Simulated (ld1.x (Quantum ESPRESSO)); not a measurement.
# Logarithmic derivatives: silicon, PAW

| Item | Value |
| --- | --- |
| Element | silicon (Si) |
| Generator | ld1.x (Quantum ESPRESSO) 7.5 |
| Type | PAW |
| Functional | revPBE |
| Relativity | scalar-relativistic |
| Frozen core | [Ne] |
| Valence charge | 4 |
| Reference configuration | 3s2 3p2 |
| Partial waves | 3s (bound): rcut 1.20, rcutus 1.55 bohr; 3s channel at 1.15 Ry: rcut 1.20, rcutus 1.55 bohr; 3p (bound): rcut 1.35, rcutus 1.55 bohr; 3p channel at 2 Ry: rcut 1.35, rcutus 1.55 bohr; 3d channel at 0.1 Ry: rcut 0.94, rcutus 1.00 bohr |
| Local potential | all-electron potential smoothed inside 1.40 bohr (lloc = -1) |
| Core correction | Bessel-smoothed model core inside 0.75 bohr |
| Augmentation charge | GAUSS, radius 1.00 bohr |

The phase is arctan(r·u′/u) with u = r·R(r), unwrapped; energies in Ry, scanned from -3 to 5 Ry. A pole is an energy at which the radial function vanishes at the test radius. The pseudo phase is shifted by a multiple of π to meet the all-electron one at the reference energy, and phase errors are pseudo minus all-electron; the curves can meet again beyond the range given. Levels narrower than the energy grid can be missing from the lists of poles.

Problem. For each channel, where are the poles, and over which energies does the pseudopotential scatter like the atom?

Solution.

```
channel  radius (bohr)  reference energy (Ry)  poles, all-electron  poles, pseudo  unbroken range about the reference energy with phases within 0.05 rad  phase error 1 Ry above the reference energy (rad)
      s           1.70                  -0.79                 4.59           4.34                                                        the whole range                                             -0.000
      p           1.70                  -0.30                 none           4.97                                                        the whole range                                             -0.001
      d           1.70                   0.10                 none           none                                                        the whole range                                             +0.001
```

Phases in the s channel:

```csv
E (Ry),all-electron,pseudo
-3.00,1.086,1.085
-2.76,1.052,1.051
-2.52,1.011,1.010
-2.28,0.961,0.961
-2.04,0.901,0.901
-1.80,0.826,0.826
-1.56,0.732,0.732
-1.32,0.611,0.611
-1.08,0.457,0.457
-0.84,0.264,0.264
-0.60,0.033,0.033
-0.36,-0.217,-0.217
-0.12,-0.458,-0.458
0.12,-0.668,-0.668
0.36,-0.837,-0.837
0.60,-0.971,-0.971
0.84,-1.075,-1.075
1.08,-1.158,-1.158
1.32,-1.224,-1.224
1.56,-1.278,-1.278
1.80,-1.323,-1.323
2.04,-1.361,-1.361
2.28,-1.393,-1.394
2.52,-1.421,-1.422
2.76,-1.446,-1.447
3.00,-1.468,-1.469
3.24,-1.487,-1.490
3.48,-1.505,-1.509
3.72,-1.521,-1.526
3.96,-1.536,-1.544
4.20,-1.550,-1.561
4.44,-1.563,-1.579
4.68,-1.575,-1.599
4.92,-1.587,-1.624
```

Timing: the run behind this needed 0.59 s of wall time on one thread (processor not recorded).
